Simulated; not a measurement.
Exchange energies: the exact (Fock) value of the Kohn-Sham orbitals and density-functional approximations, in hartree. Species: H 1s1; Xe52+ [He]; B2+ [He] 2s1; Hg [Hg]. All-electron calculation, non-relativistic Kohn-Sham, LDA (Slater exchange, Perdew-Wang correlation), spin-polarised, spherical densities, point nucleus. Program: a radial shooting solver on a logarithmic mesh with Libxc functionals. Every spin shell is full or empty, so the densities are truly spherical. Functionals are evaluated on that one density, not self-consistently.

functional          H     Xe52+       B2+        Hg
exact       -0.298390  -33.4933  -3.19714  -344.957
LDA          -0.25642   -28.732   -2.7706   -331.97
revPBE       -0.29762   -33.291   -3.1997   -344.18
RPBE         -0.29831   -33.364   -3.2090   -344.30
G96          -0.29799   -33.363   -3.1944   -346.67
EV93         -0.31084   -34.741   -3.3400   -343.29
TPSS         -0.29892   -33.498   -3.2094   -343.59
SCAN         -0.29895   -33.498   -3.1952   -345.22
r2SCAN       -0.29895   -33.498   -3.1938   -344.42
TASK         -0.29895   -33.498   -3.1523   -338.74

Run times: 4 timed runs behind this needed 0.1 to 0.44 s of wall time each, on one thread (processor not recorded).
